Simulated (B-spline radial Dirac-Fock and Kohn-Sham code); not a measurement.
Electron momentum distribution of Md²⁵⁺: Compton profiles

System: Md²⁵⁺ in the configuration [Xe] 4f14 5d8.

Input of the calculation (task.json; shells as n, l, electrons):

```json
{"items": [{
  "Z": 101,
  "q": 25,
  "cfg": [[1, 0, 2], [2, 0, 2], [2, 1, 6], [3, 0, 2], [3, 1, 6], [3, 2, 10], [4, 0, 2], [4, 1, 6], [4, 2, 10], [4, 3, 14], [5, 0, 2], [5, 1, 6], [5, 2, 8]],
  "A": 258,
  "rrms": 5.8921,
  "do": ["scatter"],
  "s": [0.0, 0.05, 0.1, 0.15, 0.2, 0.25, 0.3, 0.35, 0.4, 0.45, 0.5, 0.6, 0.7, 0.8, 0.9, 1.0, 1.1, 1.2, 1.4, 1.6, 1.8, 2.0, 2.5, 3.0, 3.5, 4.0, 5.0, 6.0],
  "pz": [0, 0.1, 0.15, 0.22, 0.32, 0.46, 0.68, 0.99, 1.5, 2.1, 3.1, 4.6, 6.7, 9.9, 15.0, 21.0, 31.0, 46.0, 67.0, 98.0, 140.0],
  "hv_scatter": [1000, 5000, 8047.8, 10000, 20000, 30000, 200000, 1000000]
}]}
```

Command: `python xray_run.py task.json out`

These are calculated numbers from an atomic code on a B-spline grid; the model is the impulse approximation on configuration-average Dirac-Fock orbitals. pz is in atomic units of momentum; subshell profiles are per electron, for a selection of subshells; open shells are spread over both j values by their weights.

```
  pz   J total   J 2p1/2   J 2p3/2   J 5p1/2   J 5d5/2
   0     4.270    0.0109    0.0137     0.119     0.105
0.46     4.253    0.0109    0.0137     0.119     0.105
0.68     4.232    0.0109    0.0137     0.119     0.105
0.99     4.186    0.0109    0.0137     0.118     0.105
 1.5     4.069    0.0109    0.0137     0.114     0.105
 2.1     3.855    0.0109    0.0137     0.103     0.101
 3.1     3.339    0.0109    0.0137    0.0719    0.0837
 4.6     2.527    0.0109    0.0137    0.0271    0.0391
 6.7     1.864    0.0109    0.0136    0.0111   0.00874
 9.9     1.227    0.0108    0.0135   0.00759   0.00638
  15    0.6152    0.0105    0.0128   0.00129   0.00130
  21    0.3245   0.00974    0.0112   0.00102  0.000548
  31    0.1376   0.00762   0.00758  0.000181  0.000326
  46   0.05060   0.00431   0.00328  6.77e-05  5.70e-05
  67   0.01814   0.00167  0.000871  4.05e-05  5.07e-06
  98  0.006487  0.000440  0.000142  1.13e-05    < 1e-6
 140  0.002376  0.000103  1.94e-05  2.54e-06    < 1e-6
```

J(0) = 4.270. The 5p3/2 subshell gives the largest part, 12 %.

Mean momentum ⟨p⟩ by subshell (a.u.): 1s1/2 135, 2s1/2 47.9, 2p1/2 61.5, 2p3/2 46.2, 3s1/2 23.2, 3p1/2 27.6, 3p3/2 23.0, 3d3/2 27.6, 3d5/2 26.4, 4s1/2 12.6, 4p1/2 14.2, 4p3/2 12.3, 4d3/2 13.9, 4d5/2 13.4, 4f5/2 14.9, 4f7/2 14.6, 5s1/2 6.86, 5p1/2 7.46, 5p3/2 6.71, 5d3/2 7.21, 5d5/2 7.00.
